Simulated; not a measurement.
Isolated molecules relaxed with PBE0-D4/def2-TZVP; ΔE leaves out vibrations. CCSD(T)/CBS adds triple-zeta CCSD(T) − MP2 to the extrapolated MP2 energy (def2 sets, frozen cores). Functionals use def2-TZVPP. B3LYP here is the variant with VWN-RPA as its local correlation; programs differ in this. One conformer a species, not always the lowest.

Consider the ligand exchange at the Si–N bond: `F[SiH2]N[SiH2]F` + `CN[SiH2]F` → `CN([SiH2]F)[SiH2]F` + `N[SiH2]F`.

Task: Is it downhill or uphill in electronic energy at CCSD(T)/CBS, and by how much? (Estimate.)

Result: The calculation gave: Nearly level: ΔE = +1.7 kJ/mol.

Task: What do these levels give: PBE0-D4, B3LYP-D4, ωB97M-V, B2PLYP, PBE, r2SCAN, PBE0, B3LYP, MP2/def2-TZVPP, CCSD/def2-TZVPP, SCS-MP2/def2-QZVPP, CCSD/CBS(def2)? (Estimate.)

Result: the program gave: PBE0-D4 2.7, B3LYP-D4 2.8, ωB97M-V 1.9, B2PLYP 4.6, PBE 4.9, r2SCAN 3.3, PBE0 5.3, B3LYP 7.4, MP2/def2-TZVPP 0.2, CCSD/def2-TZVPP 3.0, SCS-MP2/def2-QZVPP 2.4, CCSD/CBS(def2) 3.2 kJ/mol.

Largest T1 diagnostic among the species: 0.012.

In def2-TZVPP, CCSD(T) changes the Hartree–Fock value by −8.8 kJ/mol (the triples alone add −1.5 kJ/mol) and MP2 changes it by −10.0 kJ/mol. The D4 term adds −4.6 kJ/mol with B3LYP and −2.6 kJ/mol with PBE0; it sums over pairs of atoms, weighted by their polarisabilities, and B3LYP, whose exchange is more repulsive, gets the larger term.

Wall-clock times of runs on species here (7 to 13 atoms): PBE0-D4/def2-TZVPP single point (4 runs), 1.8 to 11 s each on 2 to 4 threads, plus one NVIDIA H100 GPU for one of the runs; PBE0-D4/def2-TZVP vibrational analysis (2 runs), 43 s to 3.2 min each on 2 threads. They ran on AMD EPYC 7R13 or Arm Neoverse V2 (where recorded). Some hosts and some GPUs were shared, and the program was a development build.
